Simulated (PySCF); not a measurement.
$^{29}$Si chemical shifts

Gas phase, non-relativistic, a single conformation, equivalent nuclei averaged. Shielding tensors at PBE0/pcSseg-1 (GIAO); GFN2-xTB geometry; PySCF 2.14.

Shieldings were converted by a linear fit to measured shifts: $^{29}$Si (scatter 8.9 ppm rms, 25.8 ppm with the 6 outliers that the fit left out vs TMS, solution or neat liquid). A few per cent of atoms miss by over 2 rms, more outside the fitted compound classes.

(1) Give the $^{29}$Si shifts of `C=NC(=O)/C=C\[SiH](C)C`, `CCNC(=O)C1=CC[SiH2]1`, `C[Si@H]([SiH3])OC(=O)[SiH3]`, `O=C=N[SiH]1CCCCC1`.

(2) Match the shifts -21.7, -37.3, -61.5, -74.4 ppm to `COC[SiH2]n1cccc1`, `O=Cc1cc([SiH3])nn1C1CC1`, `CO[C@@H]1[C@@H]([SiH3])[C@@H]1CC#N`, `C[SiH2]OC/C=C/CC#N`.

## Answers

(1) 
```tsv
compound	environment	δ (ppm)
C=NC(=O)/C=C\[SiH](C)C	silicon bonded to 3 C, H	-35.3
CCNC(=O)C1=CC[SiH2]1	silicon bonded to 2 C, 2 H, in a 4-membered ring	-43.0
[CH3:1][Si@H:2]([SiH3:3])[O:4][C:5](=[O:6])[SiH3:7]	Si2: silicon bonded to C, O, Si, H	-11.8
[CH3:1][Si@H:2]([SiH3:3])[O:4][C:5](=[O:6])[SiH3:7]	Si7: silicon bonded to C, 3 H	-76.5
[CH3:1][Si@H:2]([SiH3:3])[O:4][C:5](=[O:6])[SiH3:7]	Si3: silicon bonded to Si, 3 H	-105.2
O=C=N[SiH]1CCCCC1	silicon bonded to 2 C, N, H, in a 6-membered ring	-32.0
```

(2) -21.7: C[SiH2]OC/C=C/CC#N (silicon bonded to C, O, 2 H); -37.3: COC[SiH2]n1cccc1 (silicon bonded to C, N, 2 H); -61.5: CO[C@@H]1[C@@H]([SiH3])[C@@H]1CC#N (silicon bonded to C, 3 H); -74.4: O=Cc1cc([SiH3])nn1C1CC1 (silicon bonded to C, 3 H).

Time and hardware: 8 timed runs behind this (PBE0/pcSseg-1 NMR shielding; inputs of 17 to 21 atoms) needed 23 to 78 s of wall time each (median 52 s), on one thread of various AMD EPYC and Arm Neoverse processors (where recorded). Some hosts were shared with other jobs, which can slow a run.
